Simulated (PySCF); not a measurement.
# A survey of $^{19}$F NMR shifts

- GFN2-xTB geometry
- PBE0/pcSseg-1 with gauge-including orbitals
- code: PySCF 2.14
- a single conformation, isolated molecule, fast rotation and ring inversion assumed for equivalent nuclei, relativity neglected

Shieldings were converted by a linear fit to measured shifts: $^{19}$F: δ = 146.13 − 0.903σ +14.6 on sp3 carbon (rms 6.0 ppm, 223 shifts, 7.0 ppm with the 5 outliers that the fit left out vs CFCl3, solution or neat liquid). Occasional misses reach two or three times the rms, and more in compound classes unlike the fitted ones.

(1) Give the $^{19}$F shifts of `O=[PH]1CCP(C(F)(F)F)CC1`, `Cc1cnn(CC(F)(F)F)n1`, `C[C@@H](N[SiH3])C1[C@H](F)[C@H]1F`.

(2) Match the shifts -61.8, -72.9, -155.9 ppm to `Cc1cn(CC(F)(F)F)nn1`, `O=CC(=O)N/C=C/F`, `OCCC/P=P\CC(F)(F)F`.

Answers

(1) 
| compound | environment | δ (ppm) |
| --- | --- | --- |
| O=[PH]1CCP(C(F)(F)F)CC1 | fluorine of a CF3 group (×3) | -65.1 |
| Cc1cnn(CC(F)(F)F)n1 | fluorine of a CF3 group (×3) | -72.5 |
| [CH3:1][C@@H:2]([NH:3][SiH3:4])[CH:5]1[C@H:6]([F:7])[C@H:8]1[F:9] | F7: fluorine on an sp3 carbon | -210.2 |
| [CH3:1][C@@H:2]([NH:3][SiH3:4])[CH:5]1[C@H:6]([F:7])[C@H:8]1[F:9] | F9: fluorine on an sp3 carbon | -228.8 |

(2) -61.8: OCCC/P=P\CC(F)(F)F (fluorine of a CF3 group); -72.9: Cc1cn(CC(F)(F)F)nn1 (fluorine of a CF3 group); -155.9: O=CC(=O)N/C=C/F (vinylic fluorine).

Run times: 6 timed runs behind this (PBE0/pcSseg-1 NMR shielding; inputs of 12 to 20 atoms) took 19 to 73 s of wall time each (median 37 s), on one thread of various Arm Neoverse and Intel Xeon processors. The hosts were shared with other jobs.
